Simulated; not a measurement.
Reactions of AlH$_{8}$NOSi$_{2}$, SMILES `[AlH2][NH][SiH2]O[SiH3]`.

Isolated molecules relaxed with PBE0-D4/def2-TZVP; ΔE leaves out vibrations. CCSD(T)/CBS adds triple-zeta CCSD(T) − MP2 to the extrapolated MP2 energy (def2 sets, frozen cores). This one scheme is used for every species. For Br, Ge outer-core shells are correlated without core-valence functions, which leaves a few kJ/mol of doubt a bond. Scalar relativity is left out up to krypton. Each species was taken in one conformer, which may not be the lowest.

```tsv
reaction	CCSD(T)/CBS(def2) (kcal/mol)
`[AlH2][NH][SiH2]O[SiH3]` + `[AlH2][SH]` → `[AlH2][S][AlH2]` + `N[SiH2]O[SiH3]`	-4.1
`[AlH2][NH][SiH2]O[SiH3]` + `C#CC#C` → `C#CC#[C][AlH2]` + `N[SiH2]O[SiH3]`	?
`[AlH2][NH][SiH2]O[SiH3]` + `N=CS` → `[AlH2]/[N]=C\S` + `N[SiH2]O[SiH3]`	?
`[AlH2][NH][SiH2]O[SiH3]` + `O[SiH2][AlH2]` → `[AlH2][SiH2]O[SiH3]` + `O[SiH2][NH][AlH2]`	0.5
`[AlH2][NH][SiH2]O[SiH3]` + `[OH][Al]([SH])[Cl]` → `[SiH3][O][Al]([SH])[Cl]` + `O[SiH2][NH][AlH2]`	-0.5
`[AlH2][NH][SiH2]O[SiH3]` + `CC(N)=S` → `N[SiH2]O[SiH3]` + `CC(=S)[NH][AlH2]`	3.5
`[AlH2][NH][SiH2]O[SiH3]` + `CCBr` → `[SiH3]CCBr` + `O[SiH2][NH][AlH2]`	27.2
`[AlH2][NH][SiH2]O[SiH3]` + `[NH2][Al]([NH2])[F]` → `[NH2][Al]([F])[NH][SiH3]` + `O[SiH2][NH][AlH2]`	?
`[AlH2][NH][SiH2]O[SiH3]` + H₂O → `[OH][AlH2]` + `N[SiH2]O[SiH3]`	-7.3
`[AlH2][NH][SiH2]O[SiH3]` + `[OH][GeH]([F])[F]` → `[F][GeH]([F])[O][SiH3]` + `O[SiH2][NH][AlH2]`	1.8
```

Fill in the missing values. (An estimate is asked.)

The program gave: `[AlH2][NH][SiH2]O[SiH3]` + `C#CC#C` → `C#CC#[C][AlH2]` + `N[SiH2]O[SiH3]`: +9.1 kcal/mol; `[AlH2][NH][SiH2]O[SiH3]` + `N=CS` → `[AlH2]/[N]=C\S` + `N[SiH2]O[SiH3]`: +4.0 kcal/mol; `[AlH2][NH][SiH2]O[SiH3]` + `[NH2][Al]([NH2])[F]` → `[NH2][Al]([F])[NH][SiH3]` + `O[SiH2][NH][AlH2]`: +11.5 kcal/mol.

Largest T1 diagnostic: 0.017, for `CC(=S)[NH][AlH2]`.

Wall times of runs on species here (3 to 13 atoms): PBE0-D4/def2-TZVP relaxation (23 runs), 0.8 s to 1.9 min each; PBE0-D4/def2-TZVP vibrational analysis (18 runs), 0.8 s to 3.7 min each. They ran on 2 to 4 threads of various AMD EPYC and Arm Neoverse processors (where recorded). Some hosts were shared, and the program was a development build.
